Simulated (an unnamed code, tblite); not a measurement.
Cost and result up the ladder for Cu(acac)(SMe2) (C₇H₁₃CuO₂S) (24 atoms). The state is a singlet with charge 0. Geometry: PBE-D4/def2-SVP.

```xyz
24

Cu    0.505   -0.727   -0.272
O    -1.450   -0.716   -0.098
C    -2.130    0.337   -0.357
C    -3.631    0.195   -0.176
C    -1.614    1.587   -0.787
C    -0.252    1.908   -1.022
C     0.093    3.312   -1.486
O     0.749    1.123   -0.880
H    -4.187    1.127   -0.387
H    -4.005   -0.610   -0.842
H    -3.846   -0.132    0.862
H    -2.346    2.388   -0.962
H    -0.793    3.963   -1.609
H     0.640    3.256   -2.450
H     0.788    3.779   -0.757
S     1.940   -2.277    0.139
C     1.345   -3.163    1.627
C     3.419   -1.458    0.843
H     1.151   -2.454    2.454
H     2.082   -3.931    1.938
H     0.396   -3.650    1.337
H     3.142   -0.815    1.700
H     4.169   -2.214    1.151
H     3.835   -0.826    0.036
```

The unnamed code on 2 threads of AMD EPYC 7R13 on a shared host and a share (18 GiB) of an NVIDIA H100 80GB HBM3; xTB runs through tblite. Times are rough, summed over both states, and most runs start from the orbitals of an earlier one. PBE0-D4/def2-TZVP serves as the yardstick here, not as an exact answer. The other state is a doublet.

The xTB rows come from tblite. Single mean-field runs in def2-TZVP are fitted with def2-universal-jkfit.

Raw xTB energies of ions are shifted by several eV.

| level | functions | wall time | vertical IE (eV) | difference from PBE0-D4/def2-TZVP (eV) |
| --- | --- | --- | --- | --- |
| GFN2-xTB | 67 | – | 11.74 | 4.60 |
| GFN1-xTB | 80 | – | 12.34 | 5.20 |
| PBE-D4/def2-TZVP (with forces) | 439 | 10 s | 6.92 | -0.21 |
| BHLYP-D4/def2-TZVP (with forces) | 439 | 11 s | 7.02 | -0.12 |
| PBE0-D4/def2-TZVP | 439 | 12 s | 7.14 | 0.00 |
